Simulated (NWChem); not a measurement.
BH$_{4}$OCl; SMILES of its parts BCl.O

```xyz
7

B      0.8414    -0.4368     0.0000
H      1.4262    -0.6476    -1.0481
H      1.4262    -0.6476     1.0481
Cl    -0.1440     1.1306     0.0000
O     -0.3477    -1.6166     0.0000
H     -0.9149    -1.4045    -0.7741
H     -0.9149    -1.4045     0.7741
```
Atoms are numbered in this order, from 1.

Computed with NWChem. Coordinates come from a PBE-D3(BJ)/def2-SVP optimisation. Ions are spin-unrestricted doublets at the neutral geometry; other ion states weren't tried.

### Question
Estimate the computed values for PBE0/3-21G. Quantities: vertical ionisation energy, ΔSCF (eV); −ε(HOMO) (eV).

### Answer
```yaml
vertical ionisation energy, ΔSCF (eV): 10.35
"−ε(HOMO) (eV)": 7.68
```
